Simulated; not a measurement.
Reactions of C2H8BNSi (`C=CB(N)[SiH3]`).

Isolated molecules relaxed with PBE0-D4/def2-TZVP; ΔE leaves out vibrations. CCSD(T)/CBS adds triple-zeta CCSD(T) − MP2 to the extrapolated MP2 energy (def2 sets, frozen cores). This one scheme is used for every species, atoms too. Functionals use def2-TZVPP. No spin–orbit coupling; open shells (•) take unrestricted orbitals. Spin–orbit coupling would lower the free atoms: a little for B, C, Si. For Ge outer-core shells are correlated without core-valence functions, so the limit isn't a true one: a few kJ/mol of doubt a bond, and 10 to 20 or more in all where bonds break to atoms. Scalar relativity is left out up to krypton. One conformer a species, not always the lowest.

| reaction | CCSD(T)/CBS(def2) (eV) |
| --- | --- |
| `C=CB(N)[SiH3]` + `C[SiH3]` → `NB([SiH3])C[SiH3]` + `C=C` | ? |
| `C=CB(N)[SiH3]` + `CF` → `NB([SiH3])CF` + `C=C` | 0.04 |
| `C=CB(N)[SiH3]` + H–F → `NB(F)[SiH3]` + `C=C` | -1.18 |
| `C=CB(N)[SiH3]` + GeH₄ → `N[B]([SiH3])[GeH3]` + `C=C` | 0.08 |
| `C=CB(N)[SiH3]` + `CF` → `C=CB(N)CF` + SiH₄ | ? |
| `C=CB(N)[SiH3]` + `F[SiH3]` → `C=CB(N)[SiH2]F` + SiH₄ | 0.04 |
| `C=CB(N)[SiH3]` + CH₄ → `C=CB(C)[SiH3]` + NH₃ | 1.38 |
| `C=CB(N)[SiH3]` → B• + 2 C• + 8 H• + N• + Si• | ? |
| `C=CB(N)[SiH3]` + BH₃ → `BB(N)[SiH3]` + `C=C` | 0.23 |
| `C=CB(N)[SiH3]` + CH₃OH → `COB(N)[SiH3]` + `C=C` | -1.05 |

Task: Fill in the missing values. (An estimate is asked.)

Result: the program gave: `C=CB(N)[SiH3]` + `C[SiH3]` → `NB([SiH3])C[SiH3]` + `C=C`: +0.01 eV; `C=CB(N)[SiH3]` + `CF` → `C=CB(N)CF` + SiH₄: -0.10 eV; `C=CB(N)[SiH3]` → B• + 2 C• + 8 H• + N• + Si•: +50.23 eV.

Largest T1 diagnostic: 0.014, for `BB(N)[SiH3]`.

Wall-clock times of runs on species here (2 to 15 atoms): PBE0-D4/def2-TZVPP single point (21 runs), 0.15 to 4.4 s each; PBE0-D4/def2-TZVP relaxation (21 runs), 0.76 to 73 s each; CCSD(T)/def2-TZVPP single point (21 runs), 0.25 s to 18 min each; PBE0-D4/def2-TZVP vibrational analysis (13 runs), 1.2 to 98 s each. They ran on 2 to 4 threads of various AMD EPYC, Arm Neoverse and Intel Xeon processors (where recorded). Some hosts were shared, so the times are rough. The program was a development build.
